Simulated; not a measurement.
(MeBe-mu-Me)2 (C₄H₁₂Be₂), 18 atoms. Hardware: 4 threads of AMD EPYC 9R45 on a shared host.

Correlated methods freeze 4 core orbitals.

(1) How many basis functions does each of these runs have, and roughly what does it cost? CCSD(T)/def2-SVP, charge 0 singlet, energy, from earlier orbitals; PBE0-D4/def2-TZVP, charge 0 singlet, energy, from earlier orbitals; PBE-D4/def2-TZVP, charge 0 singlet, energy and forces, from earlier orbitals; MP2/def2-TZVP, charge 0 singlet, energy, from earlier orbitals; PBE-QIDH/def2-TZVP, charge 0 singlet, energy, from earlier orbitals; B97M-V/def2-TZVP, charge 0 singlet, energy, from earlier orbitals; PBE0-D4/def2-SVP, charge 0 singlet, energy, from earlier orbitals; PBE-D4/def2-SVP, charge 0 singlet, relaxation, 11 steps; r2SCAN-D4/def2-TZVP, charge 0 singlet, energy, from earlier orbitals; PBE-D4/def2-SVP, charge 0 singlet, energy, from earlier orbitals; BHLYP-D4/def2-TZVP, charge 0 singlet, energy, from earlier orbitals.

## Answers

(1) Other jobs shared the machine, so times can vary by a factor of up to 3. A dash marks memory too small to be measured apart from the calling script's.

```tsv
run	functions	fitting or Cholesky vectors	wall time	peak host memory (GiB)
PBE-D4/def2-SVP, charge 0 singlet, energy, from earlier orbitals	134	1596	0.55 s	–
PBE0-D4/def2-SVP, charge 0 singlet, energy, from earlier orbitals	134	1596	0.65 s	–
MP2/def2-TZVP, charge 0 singlet, energy, from earlier orbitals	234	1693	1.2 s	0.58
PBE-D4/def2-TZVP, charge 0 singlet, energy and forces, from earlier orbitals	234	1530	1.2 s	–
BHLYP-D4/def2-TZVP, charge 0 singlet, energy, from earlier orbitals	234	1694	1.2 s	0.6
PBE0-D4/def2-TZVP, charge 0 singlet, energy, from earlier orbitals	234	1530	1.4 s	0.58
PBE-QIDH/def2-TZVP, charge 0 singlet, energy, from earlier orbitals	234	1693	2.1 s	0.63
r2SCAN-D4/def2-TZVP, charge 0 singlet, energy, from earlier orbitals	234	1530	2.2 s	–
B97M-V/def2-TZVP, charge 0 singlet, energy, from earlier orbitals	234	1530	3.1 s	–
CCSD(T)/def2-SVP, charge 0 singlet, energy, from earlier orbitals	134	1472	6 s	1.1
PBE-D4/def2-SVP, charge 0 singlet, relaxation, 11 steps	134	1596	6.5 s	–
```
